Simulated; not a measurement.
Reactions of CH7Cl2NSi2 (`C[SiH](Cl)N[SiH2]Cl`).

Calculated with an electronic-structure code (gas phase, PBE0-D4/def2-TZVP geometries, no zero-point term in ΔE). CCSD(T)/CBS is the MP2 limit (def2-TZVPP, def2-QZVPP) plus CCSD(T) − MP2 in def2-TZVPP, frozen cores. This one scheme is used for every species. Each species was taken in one conformer, which may not be the lowest.

Question: Order these by ΔE at CCSD(T)/CBS, lowest first. (Estimate.)
A. `C[SiH](Cl)N[SiH2]Cl` + `C=CCCl` → `C[SiH2]N[SiH2]Cl` + `Cl/C=C/CCl`
B. `C[SiH](Cl)N[SiH2]Cl` + `N[SiH2]F` → `C[SiH](F)Cl` + `N[SiH2]N[SiH2]Cl`
C. `C[SiH](Cl)N[SiH2]Cl` + `N[SiH2][SiH3]` → `[SiH3][SiH2]N[SiH2]Cl` + `C[SiH](N)Cl`
D. `C[SiH](Cl)N[SiH2]Cl` → `C[SiH](N)Cl` + `[SiH]Cl`
E. `C[SiH](Cl)N[SiH2]Cl` → `CN[SiH2]Cl` + `[SiH]Cl`
F. `C[SiH](Cl)N[SiH2]Cl` + H₂ → `C[SiH2]N[SiH2]Cl` + HCl
G. `C[SiH](Cl)N[SiH2]Cl` + `O[SiH2][SiH3]` → `O[SiH2][SiH2][SiH2]Cl` + `C[SiH](N)Cl`
H. `C[SiH](Cl)N[SiH2]Cl` + `C=NCF` → `C=N[SiH](C)Cl` + `FCN[SiH2]Cl`

Answer: C (-4.9 kJ/mol), B (+8.7 kJ/mol), H (+34.8 kJ/mol), G (+65.4 kJ/mol), F (+95.2 kJ/mol), A (+174.4 kJ/mol), D (+266.4 kJ/mol), E (+356.6 kJ/mol).

Largest T1 diagnostic: 0.013, for `[SiH]Cl`.

Wall times of runs on species here: PBE0-D4/def2-TZVP vibrational analysis (13 runs), 0.15 s to 6.3 min each. They ran on 2 to 4 threads of various AMD EPYC and Arm Neoverse processors (where recorded), plus one NVIDIA H100 GPU for one of the runs. Some shared hosts and GPUs; development build.
